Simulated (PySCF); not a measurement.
Several structures and their simulated spectra, in scrambled order.

A. `[SiH2](OCC(F)(F)F)[SiH3]`
B. `InChI=1S/C4H5F3OSi/c5-4(6,7)1-3(9)2-8/h1-2H,9H3/b3-1+`
C. `CCc1cc(F)nn1CC`

Spectrum 1. ¹H NMR (300 MHz, computed): δ 5.43 (q, 2H), 4.06 (m, 2H), 3.46 (t, 3H). ¹³C{¹H} NMR (computed): δ 134.2 (C), 69.4 (CH2).

Spectrum 2. ¹H NMR (300 MHz, computed): δ 5.64 (m, 1H), 4.03 (q, 2H), 2.65 (q, 2H), 1.32 (t, 3H), 1.20 (t, 3H). ¹³C{¹H} NMR (computed): δ 172.3 (C), 147.8 (C), 94.8 (CH), 46.7 (CH2), 23.5 (CH2), 18.9 (CH3), 18.7 (CH3).

Spectrum 3. ¹H NMR (300 MHz, computed): δ 10.58 (s, 1H), 7.36 (m, 1H), 4.14 (s, 3H). ¹³C{¹H} NMR (computed): δ 200.0 (CH), 157.9 (C), 151.6 (CH), 130.5 (C).

- GIAO PBE0/pcSseg-1 shieldings
- geometry: GFN2-xTB
- run in PySCF 2.14
- single conformer, no solvent, equivalent nuclei averaged, non-relativistic

Referencing at the same level of theory: ¹H (σ = 31.72 ppm) and ¹³C (σ = 186.93 ppm) against TMS. Splittings of carbon signals by F and P are missing where no couplings were computed. Where no couplings were computed, multiplicities follow the n + 1 count of equivalent neighbours, and m marks all less simple cases (inequivalent or close neighbours, rings, F or P nearby). Shifts are as computed. Against solution values, carbons near 30 ppm lie about +3 ppm off and those near 130 ppm about +5 ppm. Of 1211 compounds with measured shifts, 218 miss one by over three times the rms of a fit or turn the order of signals round; such compounds aren't used in these exercises.

Match each spectrum to its structure.

Answers

1–A, 2–C, 3–B.

- Spectrum 1 (A): 2 ¹³C signals; δC 134.2 is a CF3 carbon; δC 69.4 is an sp3 CH2 bonded to O.
- Spectrum 2 (C): 7 ¹³C signals; δC 172.3 is an aromatic carbon bearing fluorine; δC 46.7 is an sp3 CH2 bonded to N.
- Spectrum 3 (B): 4 ¹³C signals; δC 200.0 is an aldehyde carbonyl carbon; δC 157.9 is an α carbon of a C=C–C=O unit.

Time and hardware: 3 timed runs behind this (PBE0/pcSseg-1 NMR shielding; inputs of 14 to 21 atoms) took 48 to 81 s of wall time each, on one thread of Arm Neoverse N1 or Intel Xeon at 2.5 GHz. The hosts were shared with other jobs, which can slow a run.
